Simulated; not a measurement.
Values are calculated unless marked as measured or tabulated.
Species: Fm4+. Configuration: [Rn] 5f10.

Code: a radial shooting solver on a logarithmic mesh with Libxc functionals. Model: scalar-relativistic Kohn-Sham, PBE, spin-polarised, spherical densities, finite nucleus; open shells are filled with parallel spins first (spin-orbit coupling, left out, can overturn this in heavy ions); Fermi nuclear charge, rms radius 5.89 fm (estimated from 0.836 A^(1/3) + 0.57 fm).

Energy parts (eV):
| part | energy |
|---|---|
| total | -943950.34 |
| kinetic | 1153330.28 |
| electron-nucleus | -2424957.20 |
| Hartree | 342609.00 |
| exchange-correlation | -14932.41 |

Orbitals (lengths in bohr, moments of r in powers of bohr; r(90%) holds 90 % of the orbital's charge):
orbital  occ.  eigenvalue (eV)      <r>  r(90%)   <1/r>       <r^4>
1s down     1        -142608.0  0.01200  0.0225   143.7   1.239e-07
1s up       1        -142608.0  0.01200  0.0225   143.7   1.239e-07
2s up       1        -27597.16  0.05032  0.0790   33.95  0.00001623
2s down     1        -27597.14  0.05032  0.0790   33.95  0.00001623
2p up       3        -22195.14  0.04811  0.0789   26.91  0.00001625
2p down     3        -22195.12  0.04811  0.0789   26.91  0.00001624
3s up       1        -7185.149   0.1301   0.191   12.40   0.0005708
3s down     1        -7184.528   0.1301   0.191   12.40   0.0005708
3p up       3        -5713.600   0.1364   0.204   10.45   0.0007308
3p down     3        -5712.936   0.1364   0.204   10.45   0.0007308
3d up       5        -4596.475   0.1247   0.193   9.593   0.0005719
3d down     5        -4595.950   0.1246   0.193   9.593   0.0005718
4s up       1        -1951.378   0.2794   0.399   5.436     0.01106
4s down     1        -1950.987   0.2794   0.399   5.436     0.01106
4p up       3        -1472.254   0.3047   0.439   4.667     0.01610
4p down     3        -1471.935   0.3047   0.439   4.666     0.01609
4d up       5        -1046.651   0.3149   0.464   4.209     0.01977
4d down     5        -1046.289   0.3148   0.464   4.209     0.01975
4f up       7        -616.3794   0.3046   0.467   3.870     0.02007
4f down     7        -615.7923   0.3046   0.467   3.870     0.02003
5s up       1        -485.9925   0.5669   0.798   2.515      0.1797
5s down     1        -484.1545   0.5661   0.797   2.520      0.1788
5p up       3        -332.3989   0.6427   0.912   2.137      0.3045
5p down     3        -330.0681   0.6418   0.911   2.141      0.3030
5d up       5        -186.4683   0.7401    1.07   1.800      0.5762
5d down     5        -183.8026   0.7393    1.07   1.803      0.5757
6s up       1        -106.1236    1.220    1.72   1.092       3.894
6s down     1        -103.9244    1.227    1.74   1.084       3.997
6p up       3         -68.2751    1.499    2.14  0.8636       9.148
6p down     3         -66.7379    1.513    2.16  0.8536       9.526
5f up       7         -52.7074    1.018    1.59   1.288       2.836
5f down     3         -50.1402    1.029    1.61   1.279       3.048

The highest occupied level is 5f down at -50.140 eV. The density falls to 0.001 e/bohr^3 at r = 3.16 bohr. The spin density at the nucleus is -14.45 e/bohr^3 (1s 0.04, 2s -3.20, 3s -23.01, 4s 21.65, 5s -73.14, 6s 63.21). For comparison, the ionisation energy in NIST's Atomic Spectra Database is 55 eV (theoretical). In exact Kohn-Sham theory the highest level is minus the ionisation energy, but local and semilocal functionals leave it too shallow, through self-interaction and a potential that decays too fast; potentials with the right tail come closer. Summed over all electrons, <r^2> = 44.51 bohr^2, which gives a Langevin (diamagnetic) susceptibility term of -35.2 x 10^-6 cm^3/mol.

The calculation behind this took 0.42 s (wall time) on one thread (processor not recorded).
